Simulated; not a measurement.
Cost and result up the ladder for SiEtMe3 (C₅H₁₄Si) (20 atoms). Total charge 0; singlet. Geometry: PBE-D4/def2-SVP.

```xyz
20

C    -1.4671    0.3679   -0.0367
C    -1.9771    0.0762    1.3826
C     0.7348   -1.8225    0.0538
C     1.4316    1.0949    0.8166
C     0.8124    0.3726   -2.1320
Si    0.3806    0.0026   -0.3236
H    -2.0474   -0.2205   -0.7828
H    -1.6455    1.4352   -0.2989
H    -3.0569    0.3084    1.4982
H    -1.8437   -0.9923    1.6537
H    -1.4332    0.6731    2.1448
H     0.5294   -2.0642    1.1174
H     1.7976   -2.0719   -0.1475
H     0.1067   -2.4900   -0.5727
H     2.5146    0.9064    0.6625
H     1.2065    0.8999    1.8858
H     1.2450    2.1717    0.6219
H     0.6091    1.4344   -2.3837
H     0.2167   -0.2588   -2.8239
H     1.8859    0.1768   -2.3356
```

The program on 4 threads of Arm Neoverse V1 on a shared host. Times are rough, and most runs start from the orbitals of an earlier one. CAM-B3LYP-D4/def2-TZVP serves as the yardstick here, not as an exact answer. Differences are given only for rows in sets of like size (and for xTB, whose basis is part of the method), since another set adds its own error. Binding counts from free atoms at the same level (C triplet, Si triplet, H doublet; other spins of the atoms weren't run), without zero-point energy or a counterpoise term.

LC-ωPBE has ω = 0.4 bohr⁻¹. Correlated methods freeze 10 core orbitals. The rows differ in basis, and correlated rows in double-zeta sets carry the largest basis error.

Correlated methods converge slowly with the basis, most of all in double-zeta sets.

```json
{"level": "PBE-D4/def2-SVP", "functions": "158", "wall time": "1.8 s", "binding energy per atom (eV)": "4.03", "difference from CAM-B3LYP-D4/def2-TZVP (eV)": "–"}
{"level": "PBE0-D4/def2-SVP", "functions": "158", "wall time": "2.3 s", "binding energy per atom (eV)": "4.01", "difference from CAM-B3LYP-D4/def2-TZVP (eV)": "–"}
{"level": "LC-ωPBE/def2-TZVP", "functions": "276", "wall time": "4 s", "binding energy per atom (eV)": "3.95", "difference from CAM-B3LYP-D4/def2-TZVP (eV)": "-0.03"}
{"level": "PBE-D4/def2-TZVP (with forces)", "functions": "276", "wall time": "4.2 s", "binding energy per atom (eV)": "4.01", "difference from CAM-B3LYP-D4/def2-TZVP (eV)": "0.03"}
{"level": "PBE0-D4/def2-TZVP", "functions": "276", "wall time": "4.6 s", "binding energy per atom (eV)": "3.98", "difference from CAM-B3LYP-D4/def2-TZVP (eV)": "0.00"}
{"level": "MP2/def2-TZVP", "functions": "276", "wall time": "4.8 s", "binding energy per atom (eV)": "3.85", "difference from CAM-B3LYP-D4/def2-TZVP (eV)": "-0.13"}
{"level": "r2SCAN-D4/def2-TZVP", "functions": "276", "wall time": "6 s", "binding energy per atom (eV)": "3.97", "difference from CAM-B3LYP-D4/def2-TZVP (eV)": "-0.01"}
{"level": "CAM-B3LYP-D4/def2-TZVP", "functions": "276", "wall time": "6 s", "binding energy per atom (eV)": "3.98", "difference from CAM-B3LYP-D4/def2-TZVP (eV)": "0.00"}
{"level": "CCSD(T)/def2-SVP", "functions": "158", "wall time": "36 s", "binding energy per atom (eV)": "3.81", "difference from CAM-B3LYP-D4/def2-TZVP (eV)": "–"}
```
